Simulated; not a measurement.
The gradient vanishes at this geometry of [InH(NH2)]+.

```xyz
5

In     1.0078    -0.0233    -0.2275
H      2.6236     0.1077    -0.5922
N     -0.8982     0.1141     0.2027
H     -1.5511    -0.2246    -0.5088
H     -1.1822    -0.2246     1.1257
```
Charge +1, spin multiplicity 1.

Q: Minimum or saddle, according to PBE-D3(BJ)/def2-TZVP with def2 ECPs, restricted as run?

A: Minimum. Modes (cm⁻¹): 420, 450, 486, 672, 822, 1500, 1959, 3412, 3512. The finite-difference Hessian keeps the D3 coordination weights fixed.
